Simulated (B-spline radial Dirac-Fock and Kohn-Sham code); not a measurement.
Level of theory: multi-electron Dirac-Fock with separately optimised hole states, Breit and Lamb-shift corrections added in first order; a B-spline atomic structure program. Free neutral atoms.

Question: Order these X-ray lines by photon energy, lowest first.
A. Tl Lγ5
B. Os Lℓ
C. Re Lα1
D. Hg Lβ2
E. Ac Lη
F. Br Kβ3

Answer: B (7814.7 eV), C (8652.0 eV), D (11921.7 eV), F (13280.6 eV), A (13844.5 eV), E (14072.7 eV).

Values without a named source are computed, but for edge energies of neutral atoms, which are taken from tables.
